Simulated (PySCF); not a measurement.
Vertical excitation energies

C7H10.
SMILES: `C=C1C=C1CCC`

Computed, not measured: TDDFT wB97X-D/def2-SVPD, vertical, gas phase, core orbitals frozen in the response in PySCF 2.14.0, density-fitted response routines. Geometry: PBE0-D3(BJ)/def2-SVP, one conformer, isolated molecule. Torsions of this conformer, `[CH2:1]=[C:2]1[CH:3]=[C:4]1[CH2:5][CH2:6][CH3:7]`: C3–C4–C5–C6 0°, C4–C5–C6–C7 180°.

| state | E (eV) | E (kJ/mol) | λ (nm) | f | main configurations (H = HOMO, L = LUMO) |
| --- | --- | --- | --- | --- | --- |
| S1 | 4.75 | 458 | 261.1 | 0.028 | H→L (98%) |
| S2 | 5.80 | 560 | 213.8 | 0.014 | H→L+1 (51%), H→L+2 (22%), H→L+3 (20%) |
| S3 | 6.48 | 626 | 191.2 | 0.0003 | H-1→L (95%) |
| S4 | 6.69 | 646 | 185.3 | 0.023 | H→L+3 (60%), H→L+6 (13%), H→L+1 (12%) |
| S5 | 6.95 | 671 | 178.4 | 0.0083 | H→L+5 (55%), H→L+2 (24%), H→L+1 (12%) |
| S6 | 6.96 | 671 | 178.2 | 0.630 | H→L+4 (95%) |
| S7 | 7.35 | 709 | 168.7 | 0.0001 | H→L+8 (39%), H→L+10 (24%), H→L+9 (14%) |
| S8 | 7.66 | 739 | 161.9 | 0.0020 | H→L+9 (25%), H→L+2 (20%), H→L+1 (20%) |
| S9 | 7.67 | 740 | 161.8 | 0.0002 | H-3→L (68%), H-5→L (20%) |
| S10 | 7.73 | 746 | 160.3 | 0.0000 | H→L+6 (50%), H→L+12 (12%), H→L+8 (10%) |

Triplets, Tamm–Dancoff:

```csv
state,E (eV),λ (nm),"main configurations (H = HOMO, L = LUMO)"
T1,3.67,338.2,H→L (92%)
T2,4.70,263.8,H→L+4 (91%)
T3,5.80,213.8,"H→L+1 (49%), H→L+2 (22%), H→L+3 (21%)"
T4,6.09,203.5,H-1→L (94%)
```

The lowest singlet comes at 261 nm (458 kJ/mol) in the ultraviolet; it is weak; its leading configuration is HOMO→LUMO (98%). The most intense listed level is S6 at 6.96 eV (178 nm, f = 0.630), 2.21 eV above S1. S5/S6 and S8/S9 lie within about 0.01 eV of each other in each set. Löwdin shares by element: HOMO carbon 88% or more; LUMO carbon 77% or more, hydrogen 8% or more. The listed states span 2.99 eV, and the widest gap between neighbours is 1.05 eV (S1 to S2). Orbital energies (eV): HOMO-3 -11.59, HOMO-2 -11.46, HOMO-1 -10.13, HOMO -7.52, LUMO 1.70, LUMO+1 2.22, LUMO+2 2.77. The oscillator strengths of these states sum to 0.706; summed over the whole spectrum of an exact calculation they would give the number of electrons, 52 (Thomas–Reiche–Kuhn). From S10 up the states lie above the vertical ionisation energy of 7.72 eV (ΔSCF), that is within the continuum, which a finite basis only mimics. Only the lowest 10 singlets were computed, as vertical energies without vibronic structure.

Timing: the TDDFT wB97X-D/def2-SVPD run behind this (17 atoms in its input) took 79 s (wall time) on one thread (processor not recorded).
